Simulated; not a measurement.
A set of 12 reactions (substitution), with CCSD(T)/CBS values in kJ/mol:

```csv
reaction,ΔE
`NC(O)(O)[SiH2]F` + NH₃ → `NC(N)(O)O` + `F[SiH3]`,3.1
`C[Se]CC=N` + `OC[SeH]` → `N=COC[SeH]` + `C[Se]C`,3.7
`C[CH2][GeH]([OH])[OH]` + H₂Se → `CC[SeH]` + `[OH][GeH2][OH]`,41.2
`C[S][Ga]([F])[F]` + `[OH][Ga]([OH])[OH]` → `C[O][Ga]([OH])[OH]` + `[F][Ga]([F])[SH]`,49.0
`OC[CH2][SnH3]` + `O=CCO` → `O=CCOCO` + `[CH3][SnH3]`,10.6
`FC(F)(F)C1=CC(C(F)(F)F)=[O+][In-]([F])([F])[O]1` + `[OH][Ga]([F])[Cl]` → `FC(F)(F)C1=CC(C(F)(F)F)=[O+][Ga-]([F])([Cl])[O]1` + `[OH][In]([F])[F]`,8.6
`[AlH2][CH2]CI` + HBr → `[AlH2][CH2]CBr` + HI,12.1
`CC[BH][AlH2]` + H₂Se → `[AlH2][BH]C[SeH]` + CH₄,-34.7
`N#CCC1CO1` + HBr → `N#CCBr` + `C1CO1`,51.8
`C/C(Cl)=C/F` + HCl → `FC=C(Cl)Cl` + CH₄,48.6
`C#CC(C)(N)S` + `C=C=N` → `C#CN=C=C` + `CC(N)S`,51.4
`BCI` + HCl → `BCCl` + HI,58.0
```

Isolated molecules relaxed with PBE0-D4/def2-TZVP; ΔE leaves out vibrations. CBS: MP2 limit from def2 TZ/QZ plus the TZ coupled-cluster correction, frozen cores. This one scheme is used for every species. DFT in def2-TZVPP. B3LYP here is the variant with VWN-RPA as its local correlation; programs differ in this. Elements past krypton have def2 core potentials. For Br, Ga, Ge, I, In, Se, Sn outer-core shells are correlated without core-valence functions, which leaves a few kJ/mol of doubt a bond. Scalar relativity is left out up to krypton. Each species was taken in one conformer, which may not be the lowest. Close contacts that the SMILES don't draw, and that count in the energies: Se···Al 2.75 Å in `[AlH2][BH]C[SeH]`; I···B 2.50 Å in `BCI`.

(1) Give the mean, mean absolute and largest difference (level minus CCSD(T)/CBS, kJ/mol) for: PBE-D4, r2SCAN-D4, PBE0-D4, B3LYP-D4, ωB97X-V, ωB97M-V, PBE0, HF/def2-TZVPP, MP2/def2-TZVPP, SCS-MP2/def2-TZVPP, CCSD/def2-TZVPP, SCS-MP2/def2-QZVPP, HF/CBS(def2), CCSD/CBS(def2). (An estimate is asked.)

The largest T1 diagnostic in the set is 0.018, for `[OH][In]([F])[F]` (customary mark 0.02).

CCSD(T)/CBS is a level of theory with its own doubt, and the functionals carry their triple-zeta basis error, so these figures describe this set and don't rank the functionals.

Results:

(1) The program gave:
```json
{"level": "PBE-D4", "mean": "-5.5", "mean absolute": "6.9", "largest": "-21.1"}
{"level": "r2SCAN-D4", "mean": "-5.7", "mean absolute": "5.7", "largest": "-15.7"}
{"level": "PBE0-D4", "mean": "-4.6", "mean absolute": "4.6", "largest": "-16.0"}
{"level": "B3LYP-D4", "mean": "-6.1", "mean absolute": "7.7", "largest": "-16.8"}
{"level": "ωB97X-V", "mean": "-5.6", "mean absolute": "6.8", "largest": "-18.4"}
{"level": "ωB97M-V", "mean": "-3.8", "mean absolute": "4.5", "largest": "-12.5"}
{"level": "PBE0", "mean": "-5.5", "mean absolute": "5.9", "largest": "-20.2"}
{"level": "HF/def2-TZVPP", "mean": "-8.4", "mean absolute": "14.2", "largest": "-37.4"}
{"level": "MP2/def2-TZVPP", "mean": "-1.1", "mean absolute": "2.7", "largest": "-6.6"}
{"level": "SCS-MP2/def2-TZVPP", "mean": "-3.4", "mean absolute": "4.0", "largest": "-7.1"}
{"level": "CCSD/def2-TZVPP", "mean": "-2.9", "mean absolute": "5.0", "largest": "-9.5"}
{"level": "SCS-MP2/def2-QZVPP", "mean": "-1.8", "mean absolute": "2.2", "largest": "-4.9"}
{"level": "HF/CBS(def2)", "mean": "-8.1", "mean absolute": "14.3", "largest": "-36.8"}
{"level": "CCSD/CBS(def2)", "mean": "-0.2", "mean absolute": "2.0", "largest": "-6.7"}
```

Wall times of runs on species here (2 to 17 atoms): PBE-D4/def2-TZVPP single point (43 runs), 0.25 to 7 s each on 2 to 11 threads, plus one NVIDIA H100 GPU for 3 of the runs; B3LYP-D4/def2-TZVPP single point (43 runs), 0.25 to 13 s each on 2 to 11 threads, plus one NVIDIA H100 GPU for 3 of the runs; B97M-V/def2-TZVPP single point (31 runs), 0.7 to 16 s each on 2 to 11 threads, plus one NVIDIA H100 GPU for 2 of the runs; CCSD(T)/def2-QZVPP single point (10 runs), 0.95 to 54 s each on 2 to 4 threads, plus one NVIDIA H100 GPU for 2 of the runs; PBE0-D4/def2-TZVP relaxation (43 runs), 0.65 s to 2.3 min each on 2 to 11 threads, plus one NVIDIA H100 GPU for 5 of the runs; PBE0-D4/def2-TZVP vibrational analysis (29 runs), 1.5 s to 3.8 min each on 2 to 4 threads. They ran on various AMD EPYC, Arm Neoverse and Intel Xeon processors (where recorded). Some hosts and some GPUs were shared, and the program was a development build.
